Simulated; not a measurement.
Consider the formal exchange of groups at a Ge–O bond: `C[O][GeH2][C]#N` + CH₄ → `[CH3][GeH2][C]#N` + CH₃OH.

Calculated with an electronic-structure code (gas phase, PBE0-D4/def2-TZVP geometries, no zero-point term in ΔE). CCSD(T)/CBS is the MP2 limit (def2-TZVPP, def2-QZVPP) plus CCSD(T) − MP2 in def2-TZVPP, frozen cores. This one scheme is used for every species. Functionals use def2-TZVPP. For Ge outer-core shells are correlated without core-valence functions, which leaves a few kJ/mol of doubt a bond. Scalar relativity is left out up to krypton. One conformer a species, not always the lowest.

```json
{"species": "`C[O][GeH2][C]#N`", "revPBE-D4 energy (Eh)": "-2286.06586"}
{"species": "CH₄", "revPBE-D4 energy (Eh)": "-40.52299"}
{"species": "`[CH3][GeH2][C]#N`", "revPBE-D4 energy (Eh)": "-2210.83514"}
{"species": "CH₃OH", "revPBE-D4 energy (Eh)": "-115.74268"}
```

Q: Work out ΔE.

A: ΔE = (-2210.83514) + (-115.74268) − (-2286.06586) − (-40.52299) = 0.01103 Eh = +29.0 kJ/mol. CCSD(T)/CBS gives +29.0 kJ/mol.

Largest T1 diagnostic among the species: 0.013.

In def2-TZVPP, CCSD(T) changes the Hartree–Fock value by −7.8 kJ/mol (the triples alone add +0.6 kJ/mol) and MP2 changes it by −7.1 kJ/mol. Leaving LDA and LC-ωPBE aside and taking each functional with its dispersion term where it has one, the values, not all of them listed here, spread over 14.3 kJ/mol, from HSE06-D4 to B97M-V. From r2SCAN to r2SCAN0 (25 % exact exchange), in def2-TZVPP and without D4, ΔE moves by −3.5 kJ/mol.

Wall-clock times of runs on species here (5 to 10 atoms): revPBE-D4/def2-TZVPP single point (4 runs), 0.25 to 2.6 s each; HSE06-D4/def2-TZVPP single point (2 runs), 2.7 to 5.5 s each; MP2/def2-QZVPP single point (2 runs), 19 to 48 s each; PBE0-D4/def2-TZVP vibrational analysis (4 runs), 1.7 s to 4.5 min each. They ran on 2 to 4 threads (processor not recorded). The program was a development build.
